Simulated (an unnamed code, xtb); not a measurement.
C4H10BF: which of two isomers lies lower

Structure X is `CCCB(C)F`, a singlet and structure Y is `CB(F)C(C)C`, a singlet. Both are isolated molecules in the gas phase, relaxed with PBE0-D3(BJ)/def2-SVP; the shapes shown needn't be the lowest conformers.

X (Å):

| atom | x (Å) | y (Å) | z (Å) |
| --- | --- | --- | --- |
| C | -0.5959 | -2.8215 | 0.4201 |
| C | -0.4434 | -1.3257 | 0.6480 |
| C | -1.1461 | -0.4721 | -0.4013 |
| C | -0.3378 | 1.8526 | 0.9087 |
| B | -1.0589 | 1.0897 | -0.2537 |
| F | -1.6631 | 1.8097 | -1.2062 |
| H | -0.1839 | -3.1193 | -0.5578 |
| H | -0.0768 | -3.4086 | 1.1932 |
| H | -1.6570 | -3.1197 | 0.4312 |
| H | 0.6299 | -1.0679 | 0.6731 |
| H | -0.8277 | -1.0681 | 1.6505 |
| H | -0.7782 | -0.7226 | -1.4158 |
| H | -2.2241 | -0.7254 | -0.4472 |
| H | -0.7865 | 1.5677 | 1.8760 |
| H | -0.3797 | 2.9460 | 0.8076 |
| H | 0.7176 | 1.5378 | 0.9735 |

Y (Å):

```
atom    x (Å)    y (Å)    z (Å)
   C  -2.2781  -0.5762   0.0355
   C   0.3062  -0.7982  -1.0137
   C   0.7072  -1.5426   0.2552
   C   1.1234   0.4885  -1.1995
   B  -1.2290  -0.4469  -1.1194
   F  -1.6482   0.0103  -2.3056
   H  -3.2659  -0.1702  -0.2232
   H  -2.3959  -1.6412   0.3025
   H  -1.9112  -0.0848   0.9520
   H   0.5175  -1.4446  -1.8886
   H   1.7816  -1.7891   0.2560
   H   0.1530  -2.4866   0.3744
   H   0.5150  -0.9353   1.1551
   H   2.2044   0.2733  -1.2132
   H   0.8703   1.0011  -2.1396
   H   0.9462   1.1976  -0.3732
```

**Question.** Estimate E(Y) − E(X) at the level CCSD(T)/def2-SVP + ΔMP2/def2-TZVPP.

**Answer.** Too close to call at this level: CCSD(T)/def2-SVP + ΔMP2/def2-TZVPP gives E(Y) − E(X) = +3.74 kJ/mol.

The same difference at several levels:

| level | geometry | E(Y) − E(X) (kJ/mol) | departure from the last row (kJ/mol) | job, with rough time for the two |
| --- | --- | --- | --- | --- |
| GFN2-xTB | GFN2-xTB | +6.52 | +2.78 | optimisation |
| HF/STO-3G | GFN2-xTB | +8.72 | +4.98 | single point, 0.46 s |
| r2SCAN-D4/def2-SVP | GFN2-xTB | +6.75 | +3.01 | single point, 5.5 s |
| PBE0-D3(BJ)/def2-SVP | PBE0-D3(BJ)/def2-SVP | +5.97 | +2.22 | optimisation, 2.2 min |
| HF/def2-SVP | PBE0-D3(BJ)/def2-SVP | +9.08 | +5.34 | part of the CCSD(T) run |
| MP2/def2-SVP | PBE0-D3(BJ)/def2-SVP | +3.56 | −0.19 | part of the CCSD(T) run |
| CCSD(T)/def2-SVP | PBE0-D3(BJ)/def2-SVP | +4.11 | +0.36 | single point |
| CCSD(T)/def2-SVP + ΔMP2/def2-TZVPP | PBE0-D3(BJ)/def2-SVP | +3.74 |  | single point, 96 s |

As drawn, both hold the same kinds of bond in the same numbers. Structure X has 2 methyl groups, Y 3.

The largest departure from CCSD(T)/def2-SVP + ΔMP2/def2-TZVPP is that of HF/def2-SVP, 5.34 kJ/mol. A small imaginary or near-zero mode remains, so no thermal terms are given. The last row adds to CCSD(T) the change of the MP2 difference between the two basis sets, here −0.36 kJ/mol.

The correlated steps freeze 6 core orbitals. Run with the unnamed code, xtb 6.7.1; the last row on 2 threads of Arm Neoverse V1 on a shared host.
